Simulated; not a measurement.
Steps of a relaxation of C3H10BN, SMILES `CCCBN` with RKS PBE-D4/def2-SVP.

```sh
$ dft run in.yaml --threads 4 --pin off --events-out ev --progress --plain --max-ram 10444MiB
```

```yaml
crystal:
  periodic: [false, false, false]
  atoms:
    - {symbol: C, position_ang: [-0.487100, -1.819200, 0.037800]}
    - {symbol: C, position_ang: [0.598200, -0.825500, 0.397800]}
    - {symbol: C, position_ang: [0.752700, 0.308700, -0.638600]}
    - {symbol: B, position_ang: [-0.357700, 1.357300, -0.646300]}
    - {symbol: N, position_ang: [-0.747000, 2.199100, 0.555800]}
    - {symbol: H, position_ang: [-0.364400, -2.189300, -0.984700]}
    - {symbol: H, position_ang: [-0.553300, -2.602000, 0.766300]}
    - {symbol: H, position_ang: [-1.471800, -1.225700, 0.031600]}
    - {symbol: H, position_ang: [1.548900, -1.392300, 0.487000]}
    - {symbol: H, position_ang: [0.425600, -0.402800, 1.436200]}
    - {symbol: H, position_ang: [0.898500, -0.123000, -1.620400]}
    - {symbol: H, position_ang: [1.731200, 0.876500, -0.363100]}
    - {symbol: H, position_ang: [-1.099500, 1.525200, -1.653000]}
    - {symbol: H, position_ang: [0.104900, 2.712800, 0.860700]}
    - {symbol: H, position_ang: [-1.001100, 1.549500, 1.362200]}
basis:
  gaussian: {orbitals: def2-SVP}
hamiltonian: {xc: pbe, dispersion: d4}
relax: {f_tol: 0.03, max_steps: 200}
```

Positions (Å) and forces (eV/Å) along the path, 10 of 35 steps:

```xyz
15
step=1 energy=-5428.7510 eV
C    -0.487   -1.819    0.038   -1.401    2.259   -0.378
C     0.598   -0.826    0.398    0.550    0.063    0.655
C     0.753    0.309   -0.639    1.874    0.199    1.090
B    -0.358    1.357   -0.646   -2.012    1.197    0.431
N    -0.747    2.199    0.556    0.140   -0.887   -0.072
H    -0.364   -2.189   -0.985    0.120   -0.417   -0.321
H    -0.553   -2.602    0.766   -0.167   -1.070    0.654
H    -1.472   -1.226    0.032    0.628   -0.863    0.017
H     1.549   -1.392    0.487    0.188    0.124   -0.014
H     0.426   -0.403    1.436    0.009   -0.155   -0.608
H     0.898   -0.123   -1.620    0.264   -0.391   -0.855
H     1.731    0.876   -0.363   -0.990   -0.517   -0.390
H    -1.099    1.525   -1.653    0.544   -0.044    0.405
H     0.105    2.713    0.861   -0.241   -0.302    0.226
H    -1.001    1.550    1.362    0.493    0.803   -0.841
15
step=2 energy=-5428.9744 eV
C    -0.506   -1.796    0.049   -0.351    0.628   -0.170
C     0.627   -0.830    0.393    0.017    0.172    0.268
C     0.762    0.315   -0.636    0.678   -0.062    0.380
B    -0.429    1.323   -0.617   -0.238    1.285   -0.159
N    -0.739    2.219    0.549    0.231   -0.576   -0.064
H    -0.362   -2.218   -0.963    0.026   -0.193   -0.058
H    -0.580   -2.606    0.783   -0.040   -0.372    0.167
H    -1.503   -1.273    0.022    0.371   -0.171    0.065
H     1.591   -1.379    0.479   -0.062   -0.053   -0.036
H     0.450   -0.394    1.410    0.038   -0.057   -0.163
H     0.938   -0.113   -1.637    0.040   -0.089   -0.255
H     1.690    0.912   -0.378   -0.390   -0.201   -0.121
H    -1.067    1.559   -1.658   -0.066   -0.320    0.356
H     0.165    2.612    0.894   -0.301   -0.376    0.034
H    -1.060    1.617    1.340    0.047    0.385   -0.242
15
step=4 energy=-5429.3139 eV
C    -0.508   -1.760    0.077    0.259   -0.350    0.023
C     0.650   -0.798    0.384   -0.156    0.012   -0.133
C     0.797    0.332   -0.665   -0.028    0.237   -0.312
B    -0.391    1.394   -0.644   -0.285    0.065    0.212
N    -0.665    2.241    0.541    0.117   -1.082   -0.146
H    -0.378   -2.236   -0.922   -0.009    0.083    0.115
H    -0.573   -2.587    0.824    0.053    0.183   -0.116
H    -1.492   -1.258    0.066   -0.141    0.173    0.001
H     1.600   -1.372    0.452   -0.029   -0.006   -0.014
H     0.500   -0.348    1.388   -0.008    0.036    0.100
H     0.951   -0.114   -1.677   -0.046    0.093    0.166
H     1.717    0.909   -0.441    0.319    0.044    0.074
H    -1.115    1.539   -1.628   -0.158   -0.158    0.257
H     0.200    2.282    1.093    0.206   -0.101    0.357
H    -1.315    1.725    1.182   -0.093    0.771   -0.583
15
step=5 energy=-5429.5270 eV
C    -0.501   -1.750    0.077    0.247   -0.347    0.055
C     0.656   -0.786    0.378   -0.075   -0.095   -0.192
C     0.816    0.341   -0.674   -0.130    0.247   -0.332
B    -0.389    1.389   -0.639   -0.185    0.074    0.193
N    -0.605    2.245    0.532    0.021   -1.736    0.933
H    -0.377   -2.235   -0.919   -0.007    0.122    0.092
H    -0.563   -2.578    0.825    0.051    0.224   -0.109
H    -1.481   -1.244    0.072   -0.204    0.152   -0.021
H     1.599   -1.371    0.443    0.019    0.023    0.009
H     0.511   -0.337    1.383   -0.007    0.037    0.092
H     0.956   -0.107   -1.687   -0.015    0.075    0.173
H     1.741    0.909   -0.452    0.297    0.040    0.071
H    -1.175    1.485   -1.583   -0.104   -0.117    0.324
H     0.221    2.131    1.177   -0.745    0.099   -0.285
H    -1.432    1.857    1.097    0.838    1.202   -1.003
15
step=15 energy=-5430.3207 eV
C    -0.453   -1.826    0.033   -0.001    0.001    0.001
C     0.723   -0.896    0.345   -0.023   -0.055   -0.023
C     0.816    0.324   -0.599   -0.001    0.038    0.009
B    -0.458    1.274   -0.515    0.011    0.040    0.060
N    -0.620    2.158    0.563   -0.017   -0.002   -0.009
H    -0.401   -2.203   -1.010    0.004    0.001   -0.002
H    -0.471   -2.707    0.706    0.001    0.004    0.003
H    -1.427   -1.303    0.140    0.010    0.001    0.000
H     1.670   -1.479    0.302    0.003    0.002   -0.002
H     0.639   -0.546    1.399    0.003    0.020   -0.002
H     0.965   -0.034   -1.642    0.000   -0.004    0.017
H     1.730    0.907   -0.341   -0.003   -0.006    0.000
H    -1.352    1.266   -1.349    0.001   -0.007    0.007
H     0.056    2.255    1.325   -0.028   -0.013   -0.056
H    -1.438    2.759    0.673    0.039   -0.020   -0.002
15
step=20 energy=-5430.3249 eV
C    -0.449   -1.866   -0.013    0.006   -0.007   -0.003
C     0.712   -0.935    0.348    0.015    0.019    0.006
C     0.805    0.331   -0.537   -0.007   -0.031    0.025
B    -0.492    1.245   -0.446    0.056    0.196   -0.027
N    -0.590    2.260    0.520    0.087   -0.078    0.017
H    -0.380   -2.202   -1.069   -0.003    0.001    0.003
H    -0.460   -2.771    0.628   -0.001    0.001   -0.007
H    -1.430   -1.361    0.104   -0.004   -0.002   -0.002
H     1.668   -1.502    0.288   -0.004   -0.004    0.004
H     0.615   -0.627    1.414    0.001   -0.011   -0.007
H     0.977    0.018   -1.591   -0.008    0.006    0.002
H     1.706    0.912   -0.235   -0.010   -0.006    0.006
H    -1.443    1.121   -1.205   -0.020   -0.054    0.075
H     0.157    2.481    1.187   -0.097   -0.060   -0.079
H    -1.417    2.845    0.635   -0.011    0.029   -0.014
15
step=26 energy=-5430.3400 eV
C    -0.417   -1.962   -0.120    0.022    0.020   -0.002
C     0.679   -1.012    0.374   -0.033   -0.037    0.002
C     0.754    0.334   -0.384   -0.018   -0.003   -0.011
B    -0.544    1.240   -0.272    0.006    0.072    0.051
N    -0.518    2.479    0.389   -0.028   -0.054   -0.047
H    -0.301   -2.179   -1.204   -0.002    0.006    0.025
H    -0.386   -2.932    0.419    0.001    0.020   -0.008
H    -1.431   -1.533    0.018    0.014   -0.002   -0.006
H     1.662   -1.528    0.301   -0.006    0.009    0.000
H     0.531   -0.815    1.460    0.001   -0.002   -0.015
H     0.928    0.115   -1.464    0.002    0.007    0.003
H     1.653    0.894   -0.040    0.004    0.005    0.004
H    -1.618    0.898   -0.750    0.033    0.016    0.034
H     0.324    2.870    0.821   -0.046   -0.036   -0.026
H    -1.338    3.080    0.481    0.050   -0.020   -0.003
15
step=27 energy=-5430.3413 eV
C    -0.409   -1.976   -0.140    0.027    0.010    0.001
C     0.673   -1.023    0.380   -0.025   -0.019    0.003
C     0.741    0.333   -0.359   -0.001   -0.002   -0.007
B    -0.554    1.241   -0.238    0.006    0.062    0.078
N    -0.505    2.509    0.363    0.001   -0.053   -0.029
H    -0.274   -2.180   -1.224   -0.007    0.004    0.023
H    -0.376   -2.951    0.390   -0.002    0.012   -0.007
H    -1.427   -1.557   -0.010    0.010    0.001   -0.007
H     1.662   -1.528    0.307   -0.013    0.004    0.004
H     0.514   -0.844    1.468    0.002   -0.004   -0.023
H     0.908    0.128   -1.443    0.004    0.008    0.001
H     1.642    0.890   -0.016   -0.004    0.000    0.000
H    -1.645    0.877   -0.656    0.032    0.021   -0.001
H     0.346    2.914    0.762   -0.032   -0.038   -0.050
H    -1.319    3.119    0.446    0.001   -0.006    0.011
15
step=33 energy=-5430.3440 eV
C    -0.390   -1.999   -0.188    0.003   -0.001   -0.001
C     0.660   -1.048    0.392   -0.005   -0.001   -0.004
C     0.721    0.331   -0.301   -0.005   -0.005    0.009
B    -0.570    1.238   -0.143   -0.015   -0.014   -0.010
N    -0.484    2.563    0.303   -0.027    0.015    0.003
H    -0.211   -2.181   -1.269   -0.001    0.001    0.005
H    -0.372   -2.984    0.323   -0.001    0.002   -0.001
H    -1.416   -1.589   -0.092    0.004    0.000   -0.001
H     1.658   -1.535    0.330   -0.002    0.000    0.001
H     0.469   -0.908    1.480    0.001    0.000   -0.003
H     0.875    0.165   -1.395    0.000    0.002   -0.001
H     1.627    0.880    0.044    0.000    0.002   -0.001
H    -1.690    0.826   -0.414    0.026    0.009    0.006
H     0.395    3.014    0.562    0.018   -0.003   -0.004
H    -1.295    3.176    0.397    0.003   -0.007    0.001
15
step=35 energy=-5430.3441 eV
C    -0.384   -2.006   -0.203    0.003    0.003    0.000
C     0.655   -1.055    0.396   -0.003   -0.007    0.000
C     0.715    0.331   -0.283   -0.006    0.001   -0.002
B    -0.574    1.239   -0.115    0.002    0.020    0.010
N    -0.479    2.578    0.286    0.004   -0.021   -0.010
H    -0.190   -2.181   -1.283   -0.001    0.000    0.003
H    -0.371   -2.993    0.303    0.000    0.003   -0.001
H    -1.412   -1.599   -0.119    0.001    0.000   -0.001
H     1.657   -1.536    0.339    0.000    0.000    0.000
H     0.454   -0.927    1.483    0.000    0.001   -0.001
H     0.863    0.175   -1.380    0.002    0.000   -0.001
H     1.623    0.876    0.060    0.000    0.001    0.001
H    -1.699    0.815   -0.339    0.007    0.006    0.001
H     0.409    3.038    0.500   -0.014   -0.008   -0.004
H    -1.288    3.193    0.383    0.003    0.000    0.003
```

Run time 37 s (4 threads of an Arm Neoverse V2 on a shared host); peak host memory 0.16 GiB.
